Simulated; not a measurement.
Reactions of `NC#C[CH2][InH2]`.

Calculated with an electronic-structure code (gas phase, PBE0-D4/def2-TZVP geometries, no zero-point term in ΔE). CCSD(T)/CBS adds triple-zeta CCSD(T) − MP2 to the extrapolated MP2 energy (def2 sets, frozen cores). This one scheme is used for every species, atoms too. For atomizations the MP2-based limit and the directly extrapolated one differ by several kJ/mol either way, and by 10 to 25 for some Ge, Se and Sn compounds, so smaller differences from it don't rank the levels. No spin–orbit coupling; open shells (•) take unrestricted orbitals. Spin–orbit coupling would lower the free atoms: a little for C; strongly for In. def2 core potentials past Kr. Bonds to In, Se, Te are less sure, by a few kJ/mol each and by 10 to 20 or more in all where they break to atoms, as the def2 sets lack core-valence functions. Scalar relativity is left out up to krypton. One conformer a species, not always the lowest. Close contacts that the SMILES don't draw, and that count in the energies: In···S 2.82 Å in `CS[CH](O)[InH2]`.

```json
{"reaction": "`NC#C[CH2][InH2]` + H₂O → `NC#CCO` + `[InH3]`", "MP2/CBS(def2) (kJ/mol)": "115", "CCSD(T)/CBS(def2) (kJ/mol)": "98"}
{"reaction": "`NC#C[CH2][InH2]` → 3 C• + 6 H• + In• + N•", "MP2/CBS(def2) (kJ/mol)": "3968", "CCSD(T)/CBS(def2) (kJ/mol)": "3901"}
{"reaction": "`NC#C[CH2][InH2]` + `OC1C[SiH2]1` → `[InH2][CH]1C[SiH2]1` + `NC#CCO`", "MP2/CBS(def2) (kJ/mol)": "-16", "CCSD(T)/CBS(def2) (kJ/mol)": "-16"}
{"reaction": "`NC#C[CH2][InH2]` + `CSC(O)O` → `CS[CH](O)[InH2]` + `NC#CCO`", "MP2/CBS(def2) (kJ/mol)": "64", "CCSD(T)/CBS(def2) (kJ/mol)": "59"}
{"reaction": "`NC#C[CH2][InH2]` + H₂Te → `NC#C[TeH]` + `[CH3][InH2]`", "MP2/CBS(def2) (kJ/mol)": "7", "CCSD(T)/CBS(def2) (kJ/mol)": "6"}
{"reaction": "`NC#C[CH2][InH2]` + `N=C([SiH3])[SeH]` → `N=[C]([SeH])[InH2]` + `NC#CC[SiH3]`", "MP2/CBS(def2) (kJ/mol)": "8", "CCSD(T)/CBS(def2) (kJ/mol)": "4"}
{"reaction": "`NC#C[CH2][InH2]` + `OB(F)[SiH3]` → `O[B](F)[InH2]` + `NC#CC[SiH3]`", "MP2/CBS(def2) (kJ/mol)": "0", "CCSD(T)/CBS(def2) (kJ/mol)": "-2"}
{"reaction": "`NC#C[CH2][InH2]` + silanol → `[OH][InH2]` + `NC#CC[SiH3]`", "MP2/CBS(def2) (kJ/mol)": "48", "CCSD(T)/CBS(def2) (kJ/mol)": "41"}
{"reaction": "`NC#C[CH2][InH2]` + SiH₄ → `NC#CC[SiH3]` + `[InH3]`", "MP2/CBS(def2) (kJ/mol)": "15", "CCSD(T)/CBS(def2) (kJ/mol)": "7"}
{"reaction": "`NC#C[CH2][InH2]` + H₂ → `C#CN` + `[CH3][InH2]`", "MP2/CBS(def2) (kJ/mol)": "-18", "CCSD(T)/CBS(def2) (kJ/mol)": "-29"}
```

Largest T1 diagnostic: 0.017, for `[OH][InH2]`.

Wall-clock times of runs on species here (2 to 12 atoms): PBE0-D4/def2-TZVP relaxation (21 runs), 0.15 s to 2.6 min each on 2 to 4 threads, plus one NVIDIA H100 GPU for one of the runs; PBE0-D4/def2-TZVP vibrational analysis (17 runs), 0.15 s to 3.5 min each on 2 to 4 threads. They ran on various AMD EPYC, Arm Neoverse and Intel Xeon processors (where recorded). Some hosts and some GPUs were shared with other jobs. The program was a development build.
